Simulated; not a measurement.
Born–Oppenheimer molecular dynamics of CH3BF2OSi (9 atoms, charge 0, multiplicity 1). It starts from a relaxed structure.

Method: UKS BHLYP/STO-3G.

| Quantity | Value |
| --- | --- |
| ensemble | NVE (velocity Verlet) |
| time step | 0.5 fs |
| steps asked | 169 |
| starting velocities drawn for | 200 K |
| masses | H 3.016 u |
| seed | 735713 |

Frames 5 fs apart, positions in Å, forces in eV/Å.

Velocities at 20 fs (Å/ps):

```
F -2.05 2.10 -1.89
C 1.54 1.61 2.16
B -4.91 -6.14 1.93
O 1.26 -1.15 -3.17
Si 1.69 -0.87 0.68
F 0.19 2.19 1.76
H -0.47 4.25 -1.16
H 3.32 0.57 -5.56
H -2.12 -2.12 2.62
```

```xyz
9
Properties=species:S:1:pos:R:3:forces:R:3 time_fs=20 energy_less_start_eV=0.090 T=101
F 1.078 -1.474 1.144 -0.20 0.75 -0.59
C 0.846 -0.407 0.230 0.51 -0.99 0.15
B -0.084 -0.712 -1.096 -0.29 1.31 1.18
O -1.064 0.225 -1.012 0.64 -0.33 -0.11
Si -0.569 0.798 0.545 0.01 0.71 0.41
F -0.281 2.399 0.599 -0.11 -0.46 -0.22
H 1.837 0.067 0.006 -0.76 -0.10 0.00
H -0.044 -1.510 -1.894 0.18 -0.84 -0.91
H -1.601 0.492 1.495 0.03 -0.05 0.10
9
Properties=species:S:1:pos:R:3:forces:R:3 time_fs=25 energy_less_start_eV=0.081 T=111
F 1.068 -1.461 1.132 0.23 -0.05 0.26
C 0.855 -0.409 0.240 -0.91 -0.63 -0.62
B -0.107 -0.731 -1.077 0.94 -0.07 -0.51
O -1.054 0.218 -1.026 0.09 0.26 0.58
Si -0.561 0.797 0.550 -0.42 0.79 0.32
F -0.281 2.406 0.606 -0.16 -0.69 -0.24
H 1.810 0.085 -0.001 -0.01 0.03 -0.13
H -0.022 -1.530 -1.944 -0.05 0.30 0.54
H -1.606 0.481 1.507 0.30 0.05 -0.20
9
Properties=species:S:1:pos:R:3:forces:R:3 time_fs=30 energy_less_start_eV=0.115 T=74
F 1.060 -1.447 1.124 0.58 -0.85 1.00
C 0.848 -0.422 0.237 -1.25 0.26 -1.02
B -0.112 -0.748 -1.067 1.08 -0.16 -1.07
O -1.042 0.214 -1.033 -0.09 0.45 0.82
Si -0.557 0.803 0.558 -0.37 0.29 -0.24
F -0.283 2.405 0.610 -0.12 -0.44 -0.22
H 1.779 0.103 -0.017 0.25 -0.09 -0.14
H -0.004 -1.535 -1.961 -0.17 0.49 0.90
H -1.591 0.473 1.507 0.08 0.05 -0.04
9
Properties=species:S:1:pos:R:3:forces:R:3 time_fs=35 energy_less_start_eV=0.096 T=94
F 1.059 -1.443 1.127 0.49 -0.53 0.62
C 0.819 -0.431 0.216 0.39 0.34 -0.15
B -0.096 -0.764 -1.076 -0.22 1.91 0.52
O -1.030 0.216 -1.029 0.14 -0.03 0.39
Si -0.555 0.811 0.563 -0.26 -0.43 -0.82
F -0.286 2.399 0.612 0.00 0.07 -0.17
H 1.761 0.112 -0.043 -0.31 -0.48 0.01
H 0.003 -1.513 -1.921 0.02 -0.85 -0.65
H -1.569 0.469 1.505 -0.24 0.00 0.26
9
Properties=species:S:1:pos:R:3:forces:R:3 time_fs=40 energy_less_start_eV=0.090 T=100
F 1.064 -1.446 1.137 0.17 0.18 -0.23
C 0.796 -0.435 0.195 1.13 -0.43 1.58
B -0.083 -0.745 -1.079 -0.56 0.43 -0.40
O -1.018 0.219 -1.018 -0.51 0.39 -0.23
Si -0.557 0.815 0.562 -0.39 -0.86 -0.47
F -0.289 2.393 0.611 0.07 0.43 -0.15
H 1.728 0.089 -0.069 0.25 -0.10 -0.07
H 0.009 -1.542 -1.915 -0.06 -0.11 -0.11
H -1.564 0.465 1.519 -0.10 0.07 0.09
9
Properties=species:S:1:pos:R:3:forces:R:3 time_fs=45 energy_less_start_eV=0.113 T=76
F 1.071 -1.447 1.145 0.13 0.09 -0.26
C 0.794 -0.446 0.201 0.69 -0.25 1.27
B -0.080 -0.718 -1.090 -0.14 -1.55 -0.84
O -1.014 0.228 -1.011 -1.03 0.83 -0.68
Si -0.561 0.812 0.557 -0.30 -0.73 0.30
F -0.292 2.393 0.609 0.05 0.34 -0.18
H 1.713 0.058 -0.101 0.66 0.20 0.05
H 0.010 -1.578 -1.918 -0.18 0.94 0.57
H -1.565 0.466 1.540 0.12 0.13 -0.23
9
Properties=species:S:1:pos:R:3:forces:R:3 time_fs=50 energy_less_start_eV=0.085 T=106
F 1.081 -1.448 1.151 0.31 -0.58 0.39
C 0.806 -0.461 0.228 0.32 0.88 -1.01
B -0.083 -0.717 -1.114 -0.45 0.25 1.50
O -1.023 0.247 -1.014 -0.16 -0.03 -0.83
Si -0.567 0.804 0.555 0.27 -0.16 0.43
F -0.294 2.396 0.604 -0.02 -0.10 -0.18
H 1.742 0.037 -0.125 -0.15 -0.12 0.55
H -0.002 -1.555 -1.891 -0.07 -0.18 -0.69
H -1.560 0.477 1.546 -0.04 0.04 -0.15
9
Properties=species:S:1:pos:R:3:forces:R:3 time_fs=55 energy_less_start_eV=0.068 T=125
F 1.093 -1.455 1.161 0.18 -0.46 0.29
C 0.824 -0.460 0.240 -0.51 0.55 -1.23
B -0.094 -0.714 -1.110 -0.40 0.51 1.27
O -1.034 0.267 -1.028 0.51 -0.55 -0.24
Si -0.572 0.794 0.555 0.68 0.59 0.10
F -0.296 2.398 0.597 -0.07 -0.49 -0.16
H 1.765 0.012 -0.111 -0.07 0.13 0.41
H -0.021 -1.537 -1.908 -0.05 -0.16 -0.52
H -1.559 0.490 1.540 -0.27 -0.13 0.08
9
Properties=species:S:1:pos:R:3:forces:R:3 time_fs=60 energy_less_start_eV=0.083 T=109
F 1.108 -1.467 1.173 -0.27 0.42 -0.57
C 0.832 -0.450 0.230 -0.73 -0.71 0.41
B -0.114 -0.703 -1.081 0.23 -1.04 -1.22
O -1.040 0.279 -1.046 0.44 -0.27 0.69
Si -0.571 0.789 0.557 0.32 0.93 0.05
F -0.299 2.394 0.587 -0.05 -0.50 -0.10
H 1.786 -0.003 -0.066 0.21 0.48 -0.09
H -0.044 -1.525 -1.957 -0.09 0.82 0.89
H -1.577 0.495 1.539 -0.07 -0.14 -0.05
9
Properties=species:S:1:pos:R:3:forces:R:3 time_fs=65 energy_less_start_eV=0.097 T=93
F 1.120 -1.474 1.179 -0.51 0.76 -0.91
C 0.829 -0.452 0.226 0.29 -0.76 0.90
B -0.129 -0.709 -1.074 0.36 0.16 -0.70
O -1.038 0.287 -1.054 0.45 -0.23 1.10
Si -0.567 0.791 0.559 -0.24 0.39 0.07
F -0.303 2.385 0.577 0.05 -0.04 -0.04
H 1.812 0.015 -0.026 -0.70 0.07 -0.19
H -0.072 -1.463 -1.953 0.07 -0.31 0.02
H -1.599 0.489 1.533 0.22 -0.03 -0.26
9
Properties=species:S:1:pos:R:3:forces:R:3 time_fs=70 energy_less_start_eV=0.104 T=85
F 1.125 -1.473 1.175 -0.34 0.19 -0.38
C 0.828 -0.467 0.238 -0.20 0.03 0.20
B -0.136 -0.713 -1.081 0.53 1.05 0.56
O -1.029 0.291 -1.046 0.29 -0.12 0.90
Si -0.565 0.797 0.562 -0.20 -0.49 -0.01
F -0.306 2.375 0.566 0.16 0.57 0.02
H 1.791 0.041 -0.001 -0.51 -0.07 -0.30
H -0.095 -1.426 -1.949 0.18 -1.19 -0.92
H -1.606 0.480 1.509 0.08 0.03 -0.08
9
Properties=species:S:1:pos:R:3:forces:R:3 time_fs=75 energy_less_start_eV=0.085 T=106
F 1.127 -1.470 1.165 0.01 -0.63 0.37
C 0.822 -0.483 0.254 -1.17 0.86 -0.61
B -0.131 -0.699 -1.081 0.75 -1.03 -0.92
O -1.017 0.294 -1.025 -0.17 0.22 0.22
Si -0.565 0.799 0.565 0.07 -0.71 0.18
F -0.307 2.372 0.555 0.20 0.77 0.06
H 1.736 0.063 0.001 0.42 0.12 -0.35
H -0.105 -1.464 -1.996 0.13 0.38 0.80
H -1.609 0.474 1.480 -0.24 0.02 0.25
```

Of the whole run (84 fs, mean temperature of the second half 101 K): The conserved energy stayed within 0.049 meV per atom of its start (net change 0.044 meV per atom), so the integration is sound. Over the second half the temperature averaged 0.51 of the 200 K drawn at the start: a run that starts near a minimum puts about half its kinetic energy into the potential. A run of 0.085 ps of so small a system gives no equilibrium averages. Limits of this set-up: minimal basis.

The run took 12 min on 1 thread of Intel(R) Xeon(R) Platinum 8259CL CPU @ 2.50GHz (Skylake/Cascade Lake), on a shared host, peak memory 0.16 GiB.
